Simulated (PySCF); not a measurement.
HBF, charge +1, singlet, at a GFN2-xTB geometry (a state made from the parent by changing its charge); PBE0/cc-pVDZ, TDA in PySCF.

Here is a job for PySCF.
```python
from pyscf import gto, scf, dft, tdscf

mol = gto.Mole()
mol.atom = '''
    B    -0.00000000   -0.00000000   -0.64034455
    F     0.00000000    0.00000000    0.55728834
    H    -0.00000000   -0.00000000   -1.81387235
'''
mol.basis = 'cc-pvdz'
mol.charge = 1
mol.verbose = 3
mol.build()

mf = dft.RKS(mol)
mf.xc = 'pbe0'
mf.kernel()
td = mf.TDA()
td.nstates = 10
td.kernel()
td.analyze()
```

It wrote (shortened):

```
converged SCF energy = -124.822108240882
Excitation energies (eV)
[11.45034608 11.45034608 11.73722773 11.91707079 11.91707186 14.73849536
 14.73849536 14.85888622 15.39989945 15.39989945]

** Singlet excitation energies and oscillator strengths **
Excited State   1:     11.45035 eV    108.28 nm  f=0.1597
Excited State   2:     11.45035 eV    108.28 nm  f=0.1597
Excited State   3:     11.73723 eV    105.63 nm  f=0.0000
Excited State   4:     11.91707 eV    104.04 nm  f=0.0000
Excited State   5:     11.91707 eV    104.04 nm  f=0.0000
Excited State   6:     14.73850 eV     84.12 nm  f=0.0428
Excited State   7:     14.73850 eV     84.12 nm  f=0.0428
Excited State   8:     14.85889 eV     83.44 nm  f=0.0339
Excited State   9:     15.39990 eV     80.51 nm  f=0.2115
Excited State  10:     15.39990 eV     80.51 nm  f=0.2115
```
